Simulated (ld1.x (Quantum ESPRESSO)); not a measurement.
What the settings do to the ultrasoft potential of Te

Base potential:

* Element: Te (Z = 52)
* Generator: ld1.x (Quantum ESPRESSO) 7.5
* Type: ultrasoft
* Functional: PBE
* Relativity: scalar-relativistic
* Frozen core: [Kr] 4d10
* Valence charge: 6
* Reference configuration: 5s1.5 5p4.5
* Partial waves: 5s (bound): rcut 1.20, rcutus 1.60 bohr; 5s channel at 3.9 Ry: rcut 1.20, rcutus 1.60 bohr; 5p (bound): rcut 1.70, rcutus 1.85 bohr; 5p channel at 1.8 Ry: rcut 1.70, rcutus 1.85 bohr
* Local potential: all-electron potential smoothed inside 1.80 bohr (lloc = -1)
* Core correction: none
* Augmentation charge: built from norm-conserving waves at rcut, not smoothed further

Cutoffs, loose and tight: the cutoffs (Ry, on a coarse ladder) from which the occupation-weighted sum of valence levels, in a spherical-Bessel basis at the reference potential, stays within 10 and 1 mRy of its value at 400 Ry. They do not see the model core or the augmentation charge, which bear on the density cutoff. Test errors are all-electron minus pseudo excitation energies from the reference, over the configurations 5s2 5p4; 5s2 5p3; 5s2 5p2; 5s2 5p3.5; 5s2 5p1; 5s1 5p5; 5s1 5p4. A dash means not determined; rows that change the core or the reference have their own tests.

A true bound ghost makes a file unfit for plane-wave use even where its test errors are small: the radial tests pick states by their node count and pass the ghost by.

Cutoffs are not given where the Bessel-basis levels miss the radial ones by over 6 mRy, ghosts where they miss by over 20 mRy; a channel whose overlap is not positive is not tested.

| change | outcome | cutoff, loose | cutoff, tight | bound ghosts | largest test error (meV) |
| --- | --- | --- | --- | --- | --- |
| base | generated, misses its reference levels by 2.57 eV | – | – | not determined | -3061 |
| augmentation PSQ, inside the norm-conserving radii | failed: chargeps: negative rho | – | – | – | – |
| local potential all-electron potential smoothed inside 1.74 bohr (lloc = -1) | failed: run_pseudo: Errors in PS-KS equation | – | – | – | – |
| reference 5s2 5p4 | generated, misses its reference levels by 4.37 eV | – | – | not determined | -6806 |
| all radii scaled by about 1.14 (s 1.82, p 2.12 bohr, rcut 1.38/1.94); local potential all-electron potential smoothed inside 2.06 bohr (lloc = -1) | generated | 10 Ry | 21 Ry | none | -40 |
| type PAW; local potential all-electron potential smoothed inside 1.85 bohr (lloc = -1); core correction a·sin(br)/r model core, default radius (ld1.x builds one for every PAW set, though the input has nlcc=.false.); augmentation GAUSS, radius 0.85 bohr | failed: new_paw_hamiltonian: negative rho | – | – | – | – |
| wave 5s channel at 3.9 Ry: rcut 1.20, rcutus 1.60 bohr becomes 5s channel at -0.78 Ry: rcut 1.20, rcutus 1.60 bohr | failed: run_pseudo: Errors in PS-KS equation | – | – | – | – |
| augmentation PSQ, radius 1.25 bohr | failed: chargeps: negative rho | – | – | – | – |
| local potential all-electron potential smoothed inside 1.25 bohr (lloc = -1) | failed: run_pseudo: Errors in PS-KS equation | – | – | – | – |
| core correction a·sin(br)/r model core inside 1.98 bohr | generated, misses its reference levels by 2.32 eV | – | – | not determined | -3324 |
| fully relativistic | generated, misses its reference levels by 2.94 eV | – | – | not determined | -3428 |

Q: What comes out with this change to the base: waves 5p (bound): rcut 1.70, rcutus 2.50 bohr; 5p channel at 1.8 Ry: rcut 1.70, rcutus 2.50 bohr?

A: outcome: generated, misses its reference levels by 2.54 eV; bound ghosts: not determined; largest test error (meV): -3080.

Q: What comes out with this change to the base: waves 5s (bound): rcut 1.20, rcutus 2.08 bohr; 5s channel at 3.9 Ry: rcut 1.20, rcutus 2.08 bohr?

A: outcome: generated; cutoff, loose: 15 Ry; cutoff, tight: 21 Ry; bound ghosts: d; largest test error (meV): -24.

Cost: 13 timed runs behind this (6 unconverged or failed) lasted 0.72 to 4.2 s of wall time each (median 2.5 s), on one thread (processor not recorded).
